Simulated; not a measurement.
Values are calculated unless marked as measured or tabulated.
Q: All-electron atom: Fr LXXI in [Ne] 3s2 3p5 (the NIST ground configuration). Level of theory: Dirac Kohn-Sham, LB94 model potential, spin-unpolarised, spherical densities, finite nucleus; open shells fill j = l - 1/2 first; Fermi nuclear charge, rms radius 5.6951 fm (a radial shooting solver on a logarithmic mesh with Libxc functionals). Some entries of the table are withheld. Estimate them.

orbital  occ.  eigenvalue (eV)  r(max) (bohr)  <1/r> (bohr^-1)
1s1/2       2        -107433.5       0.008947            111.4
2s1/2       2        -24407.49        0.05252            28.10
2p1/2       2        -23793.76            (1)            28.05
2p3/2       4        -20815.86            (2)            21.59
3s1/2       2        -9668.465         0.1428            11.01
3p1/2       2        -9437.105            (3)            10.96
3p3/2       3        -8648.481            (4)            9.180

A: 
(1) 2p1/2 r(max) (bohr): 0.03793
(2) 2p3/2 r(max) (bohr): 0.04616
(3) 3p1/2 r(max) (bohr): 0.1317
(4) 3p3/2 r(max) (bohr): 0.1465

Cost: the calculation behind this took 0.1 s of wall time on one thread (processor not recorded).
